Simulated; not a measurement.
All-electron atom: the argon ion Ar16+ in 1s1 2p1 (not the ground configuration). Method: scalar-relativistic Kohn-Sham, r2SCAN, spin-polarised, spherical densities, finite nucleus; open shells are filled with parallel spins first; meta-GGA in the generalised Kohn-Sham scheme; Fermi nuclear charge, rms radius 3.4274 fm; computed with a radial shooting solver on a logarithmic mesh with Libxc functionals.

Unscreened Slater integrals over Kohn-Sham orbitals (hartree). They are taken over the spin-up orbitals. Empty in this configuration: 2s.

integral,value
"F0(2p,2p)",3.1308
"F2(2p,2p)",1.5076
"F0(2p,1s)",4.2093
"G1(2p,1s)",0.83639
"F0(2p,2s)",2.8247
"G1(2p,2s)",1.5667
"F0(1s,1s)",11.280
"F0(1s,2s)",3.6827
"G0(1s,2s)",0.37339
"F0(2s,2s)",2.6369

Derived for the open shells (J is the average intra-shell exchange parameter used in DFT+U). 2p: J = F2/5 = 0.3015 hartree.

The calculation behind this took 0.03 s on one thread (processor not recorded).
